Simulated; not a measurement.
All-electron atom: Ge11+ in [Ne] 3p6 3d3 4d2 (not the ground configuration). All-electron calculation, Dirac Kohn-Sham, PBE, spin-unpolarised, spherical densities, finite nucleus; open shells fill j = l - 1/2 first; Fermi nuclear charge, rms radius 4.0742 fm. Program: a radial shooting solver on a logarithmic mesh with Libxc functionals.

Normalised radial functions P(r) = r R(r) (large component), r in bohr:

| r | 2p3/2 |
|---|---|
| 0.00229 | 0.0050 |
| 0.002935 | 0.0080 |
| 0.003791 | 0.0132 |
| 0.004858 | 0.0212 |
| 0.006225 | 0.0339 |
| 0.008042 | 0.0548 |
| 0.01031 | 0.0865 |
| 0.01321 | 0.1352 |
| 0.01706 | 0.2116 |
| 0.02186 | 0.3214 |
| 0.02801 | 0.4782 |
| 0.03618 | 0.7013 |
| 0.04637 | 0.9831 |
| 0.05942 | 1.3226 |
| 0.07676 | 1.7017 |
| 0.09836 | 2.0344 |
| 0.126 | 2.2433 |
| 0.1628 | 2.2316 |
| 0.2086 | 1.9533 |
| 0.2674 | 1.4613 |
| 0.3454 | 0.8824 |
| 0.4426 | 0.4228 |
| 0.5672 | 0.1491 |
| 0.7326 | 0.0338 |
| 0.9388 | 0.0049 |
| 1.203 | 0.0004 |
| 1.554 | 0.0000 |
| 1.991 | 0.0000 |
| 2.552 | 0.0000 |
| 3.297 | 0.0000 |
| 4.224 | 0.0000 |

2p3/2: eigenvalue -1550.0 eV, 0 radial nodes, <r> = 0.184 bohr, 90 % of the charge inside 0.300 bohr.

Timing: the calculation behind this took 0.11 s (wall time) on one thread (processor not recorded).
